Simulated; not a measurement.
Lr, configuration [Rn] 5f14 7p3 (not the ground configuration).

All-electron calculation, scalar-relativistic Kohn-Sham, PBE, spin-polarised, spherical densities, point nucleus; open shells are filled with parallel spins first (spin-orbit coupling, left out, can overturn this in heavy ions). Program: a radial shooting solver on a logarithmic mesh with Libxc functionals.

Energy parts (hartree):
total: -37548.8835
kinetic: 47050.9234
electron-nucleus: -97716.8214
Hartree: 13699.6480
exchange-correlation: -582.6336

Orbitals (lengths in bohr, moments of r in powers of bohr; r(90%) holds 90 % of the orbital's charge):
orbital  occ.  eigenvalue (hartree)  r(90%)       <r^4>
1s up       1             -5672.511  0.0214   1.031e-07
1s down     1             -5672.511  0.0214   1.031e-07
2s up       1             -1110.045  0.0751  0.00001329
2s down     1             -1110.045  0.0751  0.00001329
2p up       3             -875.8314  0.0761  0.00001404
2p down     3             -875.8311  0.0761  0.00001404
3s up       1             -290.0680   0.182   0.0004691
3s down     1             -290.0678   0.182   0.0004691
3p up       3             -226.7683   0.196   0.0006260
3p down     3             -226.7680   0.196   0.0006260
3d up       5             -182.0019   0.186   0.0004932
3d down     5             -182.0017   0.186   0.0004932
4s up       1             -78.71114   0.379    0.008989
4s down     1             -78.71078   0.379    0.008988
4p up       3             -58.18243   0.420     0.01350
4p down     3             -58.18204   0.420     0.01350
4d up       5             -41.11821   0.444     0.01650
4d down     5             -41.11780   0.444     0.01650
4f up       7             -24.19872   0.443     0.01620
4f down     7             -24.19834   0.443     0.01620
5s up       1             -18.57992   0.752      0.1419
5s down     1             -18.57919   0.752      0.1419
5p up       3             -11.95054   0.866      0.2482
5p down     3             -11.94993   0.866      0.2482
5d up       5              -6.02379    1.02      0.4696
5d down     5              -6.02295    1.02      0.4693
5f up       7              -0.64883    1.57       2.961
5f down     7              -0.64652    1.56       2.900
6s up       1              -2.83298    1.66       3.357
6s down     1              -2.82938    1.66       3.353
6p up       3              -1.30997    2.16       9.595
6p down     3              -1.30525    2.16       9.501
7p up       3              -0.13043    6.58       819.0

The highest occupied level is 7p up at -3.549 eV. The density falls to 0.001 e/bohr^3 at r = 5.82 bohr. Spin moment in Bohr magnetons: 3. Summed over all electrons, <r^2> = 116.5 bohr^2, which gives a Langevin (diamagnetic) susceptibility term of -92.2 x 10^-6 cm^3/mol.

Cost: the run behind this needed 0.4 s (wall time) on one thread (processor not recorded).
